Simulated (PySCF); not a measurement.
Members of one family of related compounds. Computed, not measured: TDDFT CAM-B3LYP/def2-SVPD, vertical, gas phase, core orbitals frozen in the response in PySCF. Geometries: GFN2-xTB; one conformer of each isolated species. Triplets are in the Tamm–Dancoff approximation. 'Strongest' means the level of largest summed f among the lowest 8 singlets; it needn't be the same kind of state in each.

**Question.** Rank by computed LUMO energy, highest first.
A. `CC(=O)C(=O)CO[SiH3]`
B. `CC(=O)CO[SiH3]`
C. `C=NC(=O)CO[SiH3]`
D. `NC(=O)C(=O)CO[SiH3]`

**Answer.** B (0.59 eV), C (-0.59 eV), D (-0.97 eV), A (-1.44 eV).

| SMILES | LUMO (eV) | HOMO (eV) | T1 (eV) | S1 (eV) | f (strongest) | first f ≥ 0.01 (nm) | S1 mainly |
| --- | --- | --- | --- | --- | --- | --- | --- |
| CC(=O)CO[SiH3] | 0.59 | -8.86 | 3.97 | 4.51 | 0.05 | 178 | H→L (96%) |
| C=NC(=O)CO[SiH3] | -0.59 | -9.13 | 4.01 | 4.59 | 0.09 | 226 | H-2→L (53%) |
| NC(=O)C(=O)CO[SiH3] | -0.97 | -8.92 | 2.98 | 3.49 | 0.07 | 215 | H→L (96%) |
| CC(=O)C(=O)CO[SiH3] | -1.44 | -8.80 | 2.33 | 2.87 | 0.02 | 216 | H→L (97%) |

H and L stand for HOMO and LUMO.

- `CC(=O)CO[SiH3]`: S1 has the pattern of n→π* at C=O.
- `C=NC(=O)CO[SiH3]`: Löwdin shares by element: HOMO oxygen 37%, silicon 14%, nitrogen 10% (atoms not listed hold the other 39%); LUMO carbon 40% or more, nitrogen 34%, hydrogen 16% or more.
- `NC(=O)C(=O)CO[SiH3]`: Löwdin shares by element: HOMO oxygen 63% or more, carbon 19% or more (atoms not listed hold the other 18%); LUMO carbon 44% or more, oxygen 39% or more (atoms not listed hold the other 18%).
- `CC(=O)C(=O)CO[SiH3]`: Löwdin shares by element: HOMO oxygen 57% or more, carbon 22% or more (atoms not listed hold the other 22%); LUMO oxygen 44% or more, carbon 43% or more.

Time and hardware: 4 timed runs behind this (TDDFT CAM-B3LYP/def2-SVPD; inputs of 14 to 16 atoms) took 58 s to 2.1 min of wall time each, on one thread of Arm Neoverse N1. The hosts were shared, so the times are rough.
